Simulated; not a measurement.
## Strength of the C–Te bond: CTeF3 → CF3 + Te

Species: CTeF3 `FC(F)(F)[Te]`, doublet; CF3 (trifluoromethyl radical) `F[C](F)F`, doublet; Te atom, triplet. 

Shapes, held fixed at every level: PBE0-D4/def2-TZVP. Programs: an electronic-structure code. The zero-point and thermal change to 298 K, harmonic and unscaled (PBE0-D4/def2-TZVP), is -26.1 kJ/mol.

| level | kind | ΔH(298 K) (kJ/mol) | less CCSD(T)/def2-TZVPP | core time (sum over the molecules) |
| --- | --- | --- | --- | --- |
| PBE-D4/def2-TZVPP | GGA | +204.4 | +23.5 | 15 s |
| B3LYP-D4/def2-TZVPP | global hybrid | +187.4 | +6.5 | 22 s |
| PBE0-D4/def2-TZVPP | global hybrid | +188.0 | +7.1 | 16 s |
| r2SCAN0-D4/def2-TZVPP | global hybrid | +168.5 | -12.4 | 39 s |
| CCSD(T)/def2-SVP | coupled cluster or CI | +146.2 | -34.7 | 21 s |
| CCSD/def2-TZVPP | coupled cluster or CI | +166.7 | -14.2 | – |
| CCSD(T)/def2-TZVPP | coupled cluster or CI | +180.9 | 0.0 | 6.3 min |

The highest level, CCSD(T)/def2-TZVPP, gives ΔH(298 K) = +180.9 kJ/mol; the levels span +146.2 to +204.4. The column of differences is taken from that level and isn't an error. No measured value is set beside it here. Open shells run unrestricted. For atoms past krypton def2 sets carry core potentials with scalar relativity. Outer-core shells of Te are correlated in most correlated rows, in sets that cover them unevenly. Spin-orbit coupling lowers the free atoms by 25.2 kJ/mol; the thermal change holds that. Core time is wall time times threads, on shared x86 and Arm servers, and rough.

Timing: 20 timed runs behind this (inputs of 4 to 6 atoms) took 1.4 s to 2.1 min of wall time each (median 4.3 s), on 2 to 4 threads of AMD EPYC 9R45 (where recorded). Of these: PBE-D4/def2-TZVPP single point (3 runs), 1.6 to 3 s each; CCSD(T)/def2-TZVPP single point (3 runs), 20 s to 2.1 min each. The times give a sense of scale, and aren't a controlled comparison. Some hosts were shared, so the times are rough. The program was a development build.
